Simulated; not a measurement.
Neutral tennessine, 117 electrons, occupied as [Rn] 5f14 6d9 7s2 7p6 (a chosen configuration; the ground configuration is not known).

Method: scalar-relativistic Kohn-Sham, PBE, spin-polarised, spherical densities, point nucleus; open shells are filled with parallel spins first (spin-orbit coupling, left out, can overturn this in heavy ions); computed with a radial shooting solver on a logarithmic mesh with Libxc functionals.

Energy parts (eV):
| part | energy |
|---|---|
| total | -1447210.39 |
| kinetic | 2073614.42 |
| electron-nucleus | -4002905.50 |
| Hartree | 502429.23 |
| exchange-correlation | -20348.55 |

Orbitals (lengths in bohr, moments of r in powers of bohr; <r^-3> diverges for s and p1/2; r(90%) holds 90 % of the orbital's charge):
orbital,occ.,eigenvalue (eV),<r^4>,<r^-3>,r(90%)
1s up,1,-220268.1,4.428e-08,-,0.0171
1s down,1,-220268.1,4.428e-08,-,0.0171
2s up,1,-45972.31,5.206e-06,-,0.0594
2s down,1,-45972.25,5.206e-06,-,0.0594
2p up,3,-32810.96,7.372e-06,145100,0.0647
2p down,3,-32810.90,7.372e-06,145100,0.0647
3s up,1,-12454.55,0.0001897,-,0.146
3s down,1,-12454.52,0.0001897,-,0.146
3p up,3,-8977.494,0.0003178,39000,0.166
3p down,3,-8977.465,0.0003178,39000,0.166
3d up,5,-7162.835,0.0002614,3161,0.159
3d down,5,-7162.787,0.0002614,3161,0.159
4s up,1,-3653.720,0.003534,-,0.300
4s down,1,-3653.662,0.003534,-,0.300
4p up,3,-2536.112,0.006339,11550,0.348
4p down,3,-2536.064,0.006339,11550,0.348
4d up,5,-1847.334,0.007751,888.2,0.367
4d down,5,-1847.276,0.007751,888.2,0.367
4f up,7,-1232.502,0.006843,208.4,0.358
4f down,7,-1232.447,0.006843,208.4,0.358
5s up,1,-1005.370,0.04937,-,0.577
5s down,1,-1005.247,0.04937,-,0.578
5p up,3,-630.5407,0.09764,3416,0.686
5p down,3,-630.4334,0.09764,3416,0.686
5d up,5,-375.0745,0.1622,236.0,0.781
5d down,5,-374.9696,0.1621,236.0,0.781
6s up,1,-214.9233,0.7507,-,1.14
6s down,1,-214.5875,0.7481,-,1.14
5f up,7,-144.7027,0.3239,43.06,0.930
5f down,7,-144.5447,0.3227,43.10,0.930
6p up,3,-107.4026,1.909,779.3,1.44
6p down,3,-106.7820,1.906,782.2,1.44
6d up,5,-34.7623,6.122,38.56,1.93
6d down,4,-34.0708,6.205,38.49,1.94
7s up,1,-27.5900,19.54,-,2.58
7s down,1,-27.1541,19.93,-,2.59
7p up,3,-7.0817,116.2,89.78,4.03
7p down,3,-6.9658,119.5,87.68,4.06

The highest occupied level is 7p down at -6.966 eV. Summed over all electrons, <r^2> = 99.09 bohr^2, which gives a Langevin (diamagnetic) susceptibility term of -78.5 x 10^-6 cm^3/mol.

Time and hardware: the calculation behind this took 0.43 s of wall time on one thread (processor not recorded).
